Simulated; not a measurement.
Consider the formal exchange of groups at a B–C bond: `CC(Cl)BN` + `CCN` → `NBN` + `CCC(C)Cl`.

Gas-phase electronic energies from the program, PBE0-D4/def2-TZVP geometries. CBS: MP2 limit from def2 TZ/QZ plus the TZ coupled-cluster correction, frozen cores. DFT in def2-TZVPP. HSE06 is defined as in plane-wave codes. One conformer a species, not always the lowest.

| level | ΔE (eV) |
| --- | --- |
| LDA (SPW92) | -1.48 |
| PBE0-D4 | -1.41 |
| BHLYP-D4 | -1.45 |
| ωB97X-V | -1.41 |
| revPBE | -1.29 |
| HSE06 | -1.39 |
| MP2/def2-QZVPP | -1.50 |
| SCS-MP2/def2-QZVPP | -1.46 |

**Question.** What does CCSD(T)/CBS give? (An estimate is asked.)

**Answer.** The program gave: -1.44 eV. The listed levels differ from it by -0.04, 0.03, -0.01, 0.03, 0.15, 0.05, -0.06, -0.02 eV.

Largest T1 diagnostic among the species: 0.011.

Leaving LDA and LC-ωPBE aside and taking each functional with its dispersion term where it has one, the values, not all of them listed here, spread over 0.12 eV, from r2SCAN0-D4 to revPBE-D4. LDA lies −0.13 eV from PBE without D4. From PBE to PBE0 (25 % exact exchange), in def2-TZVPP and without D4, ΔE moves by −0.05 eV.

CCSD(T)/CBS has its own doubt, a few kJ/mol and more with outer-core shells, so smaller differences from it don't rank the levels.

Wall-clock times of runs on species here (8 to 14 atoms): revPBE-D4/def2-TZVPP single point (4 runs), 0.9 to 2.3 s each; PBE0-D4/def2-TZVP vibrational analysis (4 runs), 47 s to 3.1 min each. They ran on 2 to 4 threads of Arm Neoverse V2 (where recorded). Some hosts were shared, so the times are rough. The program was a development build.
